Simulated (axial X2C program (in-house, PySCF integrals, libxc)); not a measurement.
# What spin–orbit coupling does to TsBr

All values were computed with an in-house all-electron X2C program for linear molecules (integrals from PySCF). Spin-free means the one-electron spin-free X2C Hamiltonian; two-component (2c) means X2C with spin–orbit coupling and atomic mean-field two-electron Coulomb and Gaunt terms, so the difference of the two also holds small scalar two-electron terms. Basis: Ts dyall-v3z [14s16p11d8f], Br dyall-v3z [8s9p6d1f] (cores contracted in-house); Gaussian nuclei, density fitting, unrestricted open shells. Masses: Ts 294 u (mass number), Br 78.918 u.

Spin-free state: M_S = 0, Λ = 0 (closed shell); fragments Ts + Br.

```tsv
level	Re (Å)	ωe (cm⁻¹)	De (eV)	μ (D)
PBE0	2.658	229.0	2.104	-2.23
HF	2.666	235.8	0.672	-2.90
MP2	2.651	235.8	2.036	n/a
LDA	2.645	229.1	2.807	-1.91
TPSS	2.685	217.2	2.270	-2.16
```

Correlated methods: 24 electrons correlated (number of frozen shells: Ts 6 s, 5 p, 3 d, 2 f; Br 3 s, 2 p, 1 d), 214 virtual spin orbitals or spinors in MP2.

Dipoles are positive if Br is the positive end.

Two-component determinant lowest at the distance of the search:

Ω = 0 (closed shell); fragments Ts + Br.

```
level  Re (Å)  ωe (cm⁻¹)  De (eV)  μ (D)
 PBE0   2.817      184.8    2.029  -5.13
   HF   2.862      180.7    0.796  -6.73
  MP2   2.793      195.7    1.802    n/a
  LDA   2.790      187.8    2.574  -4.47
 TPSS   2.840      177.2    2.252  -4.87
```

(1) From the two tables, how do the constants change at the MP2 level (2c against spin-free)?

The state is one determinant whose occupation by symmetry is held fixed; it was picked as the lowest of a PBE0 search that is not exhaustive. The closed shell is kept restricted, so the energy runs too high when the bond is stretched far. Dissociation energies refer to the lowest single-determinant-based atoms at the same level and basis. Without a current term, density functionals place determinants with orbital angular momentum somewhat too high.

## Answers

(1) At the MP2 level Re rises by 0.142 Å and ωe goes down by 40.1 cm⁻¹; De changes by -0.234 eV.

Timing: 10 timed runs behind this (inputs of 2 atoms) took 2.9 to 13 s of wall time each (median 7.3 s), on one thread of Arm Neoverse V1. The hosts were shared with other jobs, which can slow a run.
